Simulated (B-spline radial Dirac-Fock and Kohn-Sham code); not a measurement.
# Rf²⁺: photoemission with 299 eV photons

System: rutherfordium as Rf²⁺ in the configuration [Rn] 5f14 7s2 (predicted ground configuration).

Input file task.json (cfg lists n, l and occupation; rrms is the nuclear radius in fm):

```json
{"items": [{
  "Z": 104,
  "q": 2,
  "cfg": [[1, 0, 2], [2, 0, 2], [2, 1, 6], [3, 0, 2], [3, 1, 6], [3, 2, 10], [4, 0, 2], [4, 1, 6], [4, 2, 10], [4, 3, 14], [5, 0, 2], [5, 1, 6], [5, 2, 10], [5, 3, 14], [6, 0, 2], [6, 1, 6], [7, 0, 2]],
  "A": 267,
  "rrms": 5.9532,
  "do": ["binding", "quiet", "photo", "scan"],
  "hv": [37.0, 56.3, 73.5, 124.0, 202.0, 299.0, 308.0, 667.0, 775.0, 1080.0, 1340.0, 2900.0, 3990.0, 4620.0, 5020.0, 6050.0, 9460.0, 9820.0, 12100.0, 12200.0, 23800.0, 24300.0, 25300.0, 110000.0]
}]}
```

Command: `python xray_run.py task.json out`

These are calculated numbers from a radial B-spline solver; the model is a relativistic central-field model (Hartree-Slater potential of the initial state, Latter tail, multipole expansion of the photon field, Dirac-Fock thresholds). The asymmetry parameter β is from the dipole term alone. Kinetic energies are from the vacuum level.

The last column is dσ/dΩ = σ/(4π) · [1 + β P₂(cos θ)] at θ = 0° from the polarisation vector of linearly polarised light.

| subshell | electrons | binding (eV) | kinetic (eV) | σ (kb) | β | dσ/dΩ (kb/sr) |
| --- | --- | --- | --- | --- | --- | --- |
| 5d3/2 | 4 | 217.8 | 81.17 | 193 | 1.23 | 34.2 |
| 5d5/2 | 6 | 199.3 | 99.65 | ? | ? | ? |
| 5f5/2 | 6 | 43.73 | 255.3 | 48.0 | -0.60 | 1.53 |
| 5f7/2 | 8 | 40.84 | 258.2 | 74.5 | -0.93 | 0.437 |
| 6s | 2 | 107.1 | 191.9 | 26.5 | -0.32 | 1.43 |
| 6p1/2 | 2 | 75.19 | 223.8 | 37.2 | 0.80 | 5.32 |
| 6p3/2 | 4 | 53.20 | 245.8 | 61.3 | -0.30 | 3.41 |
| 7s | 2 | 22.14 | 276.9 | 4.03 | 0.01 | 0.325 |

Q: What are σ and β for 5d5/2?

A: σ = 217 kb, the largest of all subshells and 33 % of the total, and β = 0.57, which gives dσ/dΩ = 27.1 kb/sr.

Run: 12 s of CPU time on 1 thread of Neoverse-N1 (shared host), peak memory 0.48 GiB.
